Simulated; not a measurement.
Two members of one family ((X3Hf)2Y), computed with an electronic-structure code in the gas phase; def2 core potentials for Hf, no spin–orbit coupling. Binding counts from free atoms in the multiplicity of their measured ground term, without zero-point energy. A dash marks a value that wasn't run or was left out as unsound. The structures are stationary points that may keep the symmetry of their start. Remarks come from the PBE and PBE0 runs and from stability tests at other levels; not every state was tested. HOMO above LUMO (over both spins in singlets and doublets, within one spin in higher multiplets; at PBE or PBE0), or a gap under 0.15 eV within one spin, warns that the state may not be the lowest or that an electron is smeared out.

First: [(OH)3Hf]2S (singlet, charge 0, r2SCAN-D4/def2-SVP geometry).

```csv
atom,x (Å),y (Å),z (Å)
Hf1,-1.095,-0.990,-1.384
O2,-3.021,-1.039,-1.299
O3,-0.357,-2.225,-2.672
O4,-0.252,-1.136,0.441
S5,-0.212,1.219,-1.584
Hf6,0.852,0.893,0.734
O7,1.244,2.760,1.029
O8,2.594,0.038,0.681
O9,-0.129,0.518,2.434
H10,-3.967,-0.908,-1.377
H11,0.128,-2.697,-3.351
H12,-0.529,-1.321,1.353
H13,1.296,3.714,0.990
H14,3.545,0.103,0.784
H15,-0.096,1.073,3.221
```

| level | HOMO (eV) | LUMO (eV) | gap (eV) | vertical IE (eV) | vertical triplet (eV) | binding per atom (eV) |
| --- | --- | --- | --- | --- | --- | --- |
| PBE-D4/def2-SVP | -5.60 | -1.50 | 4.10 | – | – | 4.78 |
| PBE-D4/def2-TZVP | -5.72 | -1.59 | 4.12 | 8.42 | 4.41 | 4.75 |
| r2SCAN-D4/def2-TZVP | -6.02 | -1.37 | 4.65 | – | 4.58 | 4.69 |
| PBE0-D4/def2-SVP | -6.83 | -0.76 | 6.07 | – | – | 4.60 |
| PBE0-D4/def2-TZVP | -6.91 | -0.81 | 6.10 | 8.72 | 4.58 | 4.59 |

Remarks: gap within one spin near zero at PBE or PBE0 (+1 doublet).

Second: [(Me)3Hf]2S (singlet, charge 0, r2SCAN-D4/def2-SVP geometry).

```xyz
27

Hf    0.251   -0.559   -1.850
C     1.534   -1.053   -3.578
C    -1.842   -0.682   -2.553
C     0.580   -2.158   -0.357
S     0.844    1.613   -0.888
Hf    0.136    1.301    1.436
C    -1.729    0.114    1.513
C    -0.316    3.236    2.400
C     1.650    0.309    2.706
H     1.298   -2.068   -3.957
H     1.385   -0.350   -4.419
H     2.610   -1.039   -3.324
H    -2.466    0.178   -2.249
H    -1.860   -0.719   -3.662
H    -2.346   -1.600   -2.193
H     1.513   -2.703   -0.602
H     0.673   -1.824    0.694
H    -0.247   -2.896   -0.385
H    -2.003   -0.399    0.571
H    -2.578    0.779    1.771
H    -1.673   -0.665    2.298
H    -1.134    3.780    1.891
H    -0.629    3.079    3.452
H     0.564    3.907    2.418
H     2.107    1.055    3.388
H     2.476   -0.157    2.137
H     1.203   -0.478    3.344
```

**Question.** Estimate the same table for the second.

**Answer.** 
```csv
level,HOMO (eV),LUMO (eV),gap (eV),vertical IE (eV),vertical triplet (eV),binding per atom (eV)
PBE-D4/def2-SVP,-5.97,-2.16,3.81,–,–,4.03
PBE-D4/def2-TZVP,-6.09,-2.28,3.82,8.15,3.80,4.03
r2SCAN-D4/def2-TZVP,-6.38,-2.06,4.32,–,4.12,4.00
PBE0-D4/def2-SVP,-7.26,-1.37,5.88,–,–,3.99
PBE0-D4/def2-TZVP,-7.35,-1.44,5.91,8.77,4.41,3.98
```

Remarks: gap within one spin near zero at PBE or PBE0 (+1 doublet), gap within one spin near zero at PBE or PBE0 (triplet).

Wall times with 15 to 27 atoms in the input: PBE-D4/def2-SVP single point (2 runs), 4.6 to 4.9 s each on 2 to 4 threads; PBE0-D4/def2-SVP single point (2 runs), 7 to 8.5 s each on 2 to 4 threads; r2SCAN-D4/def2-TZVP single point (4 runs), 11 to 59 s each on 2 to 4 threads, plus one NVIDIA H100 GPU for 2 of the runs; PBE-D4/def2-TZVP single point (7 runs), 7.5 to 27 s each on 2 to 4 threads, plus one NVIDIA H100 GPU for 3 of the runs; PBE0-D4/def2-TZVP single point (7 runs), 11 s to 4.6 min each on 2 to 4 threads, plus one NVIDIA H100 GPU for 3 of the runs; r2SCAN-D4/def2-SVP relaxation (2 runs), 50 s to 1.7 min each on 2 to 4 threads, plus one NVIDIA H100 GPU for one of the runs. They ran on 2 to 4 threads of AMD EPYC 7R13 or Arm Neoverse V2, plus one NVIDIA H100 GPU for 9 of the runs. Launch command of the longest: `dft run in.yaml --threads 4 --pin off --events-out ev --progress --plain --max-ram 6963MiB`. This isn't a like-for-like benchmark. The hosts and some GPUs were shared with other jobs. The program was a development build.
